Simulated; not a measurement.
Minus the highest occupied eigenvalue as an estimate of the ionisation energy, Md80+ to Md99+. The LB94 potential has the -1/r tail that LDA and GGA lack but no energy functional. Calculated with a radial shooting solver on a logarithmic mesh with Libxc functionals: Dirac Kohn-Sham, LB94 model potential, spin-unpolarised, spherical densities, finite nucleus; open shells fill j = l - 1/2 first; Fermi nuclear charge, rms radius 5.89 fm (estimated from 0.836 A^(1/3) + 0.57 fm).

| species | configuration | HOMO | -e(HOMO) (eV) | <r> (bohr) | IE, NIST (eV) | kind |
|---|---|---|---|---|---|---|
| Md80+ | [Ar] 3d3 | 3d3/2 | 11119.8 | 0.111 | 11130 | theory |
| Md81+ | [Ar] 3d2 | 3d3/2 | 11331.3 | 0.111 | 11350 | theory |
| Md82+ | [Ar] 3d1 | 3d3/2 | 11544.3 | 0.110 | 11560 | theory |
| Md83+ | [Ar] | 3p3/2 | 12143.4 | 0.130 | 12130 | theory |
| Md84+ | [Ne] 3s2 3p5 | 3p3/2 | 12326.7 | 0.129 | 12310 | theory |
| Md85+ | [Ne] 3s2 3p4 | 3p3/2 | 12511.0 | 0.129 | 12500 | theory |
| Md86+ | [Ne] 3s2 3p3 | 3p3/2 | 12696.3 | 0.128 | 12680 | theory |
| Md87+ | [Ne] 3s2 3p2 | 3p1/2 | 14624.3 | 0.110 | 14560 | theory |
| Md88+ | [Ne] 3s2 3p1 | 3p1/2 | 14839.6 | 0.110 | 14800 | theory |
| Md89+ | [Ne] 3s2 | 3s1/2 | 15303.3 | 0.119 | 15200 | theory |
| Md90+ | [Ne] 3s1 | 3s1/2 | 15503.5 | 0.118 | 15400 | theory |
| Md91+ | [Ne] | 2p3/2 | 31017 | 0.0493 | 31000 | theory |
| Md92+ | [He] 2s2 2p5 | 2p3/2 | 31500 | 0.0491 | 31500 | theory |
| Md93+ | [He] 2s2 2p4 | 2p3/2 | 31985 | 0.0489 | 32000 | theory |
| Md94+ | [He] 2s2 2p3 | 2p3/2 | 32473 | 0.0486 | 32500 | theory |
| Md95+ | [He] 2s2 2p2 | 2p1/2 | 39587 | 0.0375 | 39500 | theory |
| Md96+ | [He] 2s2 2p1 | 2p1/2 | 40222 | 0.0373 | 40100 | theory |
| Md97+ | [He] 2s2 | 2s1/2 | 41135 | 0.0470 | 41000 | theory |
| Md98+ | [He] 2s1 | 2s1/2 | 41630 | 0.0468 | 41548 | theory |
| Md99+ | [He] | 1s1/2 | 162684 | 0.0117 | 162066 | theory |

Reference values: NIST Atomic Spectra Database (exp. = measured, semi-emp. = semi-empirical, theory = theoretical value adopted there). Spin polarisation and multiplet splitting are left out.

Beside tabulated values, note that spin-unpolarised runs miss the spin-polarisation part of the exchange energy of open shells.

Timing: 20 timed runs behind this needed 0.02 to 0.07 s of wall time each (median 0.06 s), on one thread (processor not recorded).
